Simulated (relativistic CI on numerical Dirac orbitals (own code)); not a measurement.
## One change at a time: No LVI

Base calculation: Dirac-Coulomb-Breit CI, KLI orbitals optimised for each configuration, model QED, unscaled Slater integrals.

Configuration list (outside the closed core [Ar] 3d10): 4s²4p⁶4d¹⁰4f, 4s²4p⁶4d⁹4f², 4s²4p⁵4d¹⁰4f², 4s²4p⁶4d¹⁰5s, 4s²4p⁴4d¹⁰4f³, 4s²4p⁶4d¹⁰5p, 4s4p⁶4d¹⁰4f², 4s²4p⁶4d⁹4f5s, 4s²4p⁶4d⁸4f²5s, 4s²4p⁶4d¹⁰5d, 4s²4p⁶4d⁹5s², 4s²4p⁶4d⁹4f5p, 4s²4p⁶4d¹⁰5f, 4p⁶4d¹⁰4f³, 4s²4p⁶4d⁹5s5p, 4s²4p⁶4d¹⁰5g. Levels of other configurations are missing.

Variants: (1) P86 correlation estimate; (2) only the first 3 configurations. Shifts of the energy above 4s²4p⁶4d¹⁰4f ²F°5/2, in eV, for the lowest level and the first level of each name with at least 55 % of one term (blank where a level changes its place among those of its configuration and J or its character, or is not in the variant):

```csv
Level,Base,Δ(1),Δ(2)
4s²4p⁶4d¹⁰4f ²F°5/2,0.000,0.000,0.000
4s²4p⁶4d¹⁰4f ²F°7/2,27.852,0.000,-0.005
4s²4p⁶4d⁹4f² ⁴F3/2,334.500,+0.204,-0.543
4s²4p⁶4d⁹4f² ⁴P1/2,351.553,+0.204,-0.447
4s²4p⁶4d⁹4f² ⁴K15/2,364.558,+0.204,-0.608
4s²4p⁶4d⁹4f² ²L17/2,371.224,+0.204,-0.607
4s²4p⁶4d⁹4f² ²D3/2,372.697,+0.204,-0.527
4s²4p⁶4d⁹4f² ²I13/2,385.659,+0.204,-0.516
4s²4p⁶4d⁹4f² ⁴K17/2,392.465,+0.204,-0.608
4s²4p⁶4d⁹4f² ²F7/2,395.248,+0.204,-0.582
```

At this charge energies of transitions that change n are usually good to better than 1 %, and those within a shell (Δn = 0) to a few per cent.

Ionisation energy from the two ground configurations alone: base 3199.26 eV; P86 correlation estimate 3201.47 eV. The NIST ASD value (theoretical) is 3140 eV.

LS names give the leading component of a level, which can be under half, so a name can repeat, a term be missing and a line seem to break the LS rules.

Time and hardware: 3 timed runs behind this took 0.17 to 1.1 s of wall time each, on one thread (processor not recorded).
